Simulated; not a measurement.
All-electron atom: Sm3+ in [Xe] 4f5. All-electron calculation, scalar-relativistic Kohn-Sham, PBEsol, spin-polarised, spherical densities, point nucleus; open shells are filled with parallel spins first (spin-orbit coupling, left out, can overturn this in heavy ions). Program: a radial shooting solver on a logarithmic mesh with Libxc functionals.

Local quantities along the radius. ELF = 1/(1 + alpha^2) is the electron localisation function; alpha = (tau - tau_W)/tau_unif compares the Pauli kinetic energy density with that of the uniform gas (summed over spins). tau is taken from the large components.

```
   r/bohr * ELF (the largest magnitude, 0.999, reaches the edge; | marks zero)
 0.001074 |                                                      *
  0.00141 |                                                      *
 0.001866 |                                                      *
 0.002468 |                                                      *
 0.003266 |                                                      *
 0.004287 |                                                      *
 0.005672 |                                                      *
 0.007505 |                                                      *
  0.00993 |                                                     *
  0.01303 |                                                    *
  0.01725 |                                               *
  0.02282 |                                *
  0.02995 |                  *
  0.03963 |                    *
  0.05244 |                                 *
  0.06938 |                                        *
  0.09107 |                                 *
   0.1205 |                  *
   0.1594 |                          *
   0.2109 |                                        *
   0.2769 |                                *
   0.3664 |           *
   0.4847 |                                *
   0.6414 |                                       *
   0.8419 |                       *
    1.114 |                  *
    1.474 |                                   *
    1.935 |                                    *
     2.56 |                 *
    3.387 | *
    4.481 *
```

On this mesh the ELF has minima near r = 0.035, 0.12, 0.37, 0.97 bohr, which separate the shells, and maxima near 0.069 (0.75), 0.21 (0.74), 0.56 (0.72), 1.7 (0.70).

Cost: the calculation behind this needed 0.25 s (wall time) on one thread (processor not recorded).
